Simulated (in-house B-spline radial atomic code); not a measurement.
Response of the bohrium ion Bh⁷⁺ as one setting changes: the share of exact exchange in a PBE hybrid. A dash marks a strongly mixed or unbound state. Computed with an all-electron radial atomic-structure program (B-spline basis): linear response of the closed shell [Rn] 5f14 with the functional's adiabatic kernel; scalar-relativistic (spin-free one-electron X2C), finite nucleus, no spin-orbit coupling, no double excitations, S, P, D and F terms only; shells from n = 4 respond. Only terms of natural parity with L up to 3 were computed.

Spin-orbit coupling is strong here, so these LS terms don't match observed levels.

| share of exact exchange in a PBE hybrid | lowest 1P (eV) | lowest 3P, Tamm-Dancoff (eV) | minus highest occupied level (eV) | α (bohr³) |
| --- | --- | --- | --- | --- |
| 0 | 5f → 6d 43.66 | 5f → 6d 41.09 | 122.23 | 2.472 |
| 0.1 | 5f → 6d 43.89 | 5f → 6d 41.29 | 123.65 | 2.467 |
| 0.2 | 5f → 6d 44.12 | 5f → 6d 41.49 | 125.08 | 2.463 |
| 0.3 | 5f → 6d 44.35 | 5f → 6d 41.69 | 126.51 | 2.459 |
| 0.4 | 5f → 6d 44.57 | 5f → 6d 41.88 | 127.94 | 2.455 |
| 0.5 | ? | ? | ? | ? |
| 0.6 | 5f → 6d 45.01 | 5f → 6d 42.26 | 130.82 | 2.447 |
| 0.7 | ? | ? | ? | ? |
| 0.8 | 5f → 6d 45.43 | 5f → 6d 42.63 | 133.71 | 2.44 |
| 0.9 | 5f → 6d 45.64 | 5f → 6d 42.81 | 135.17 | 2.436 |
| 1 | 5f → 6d 45.85 | 5f → 6d 42.99 | 136.63 | 2.433 |

What belongs in the row for 0.7?

lowest 1P (eV): 5f → 6d 45.22; lowest 3P, Tamm-Dancoff (eV): 5f → 6d 42.45; minus highest occupied level (eV): 132.26; α (bohr³): 2.443.

What belongs in the row for 0.5?

lowest 1P (eV): 5f → 6d 44.79; lowest 3P, Tamm-Dancoff (eV): 5f → 6d 42.07; minus highest occupied level (eV): 129.38; α (bohr³): 2.451.

Timing: 8 timed runs behind this took 11 to 13 s of wall time each (median 13 s), on one thread of Arm Neoverse N1. The hosts were shared with other jobs, which can slow a run.
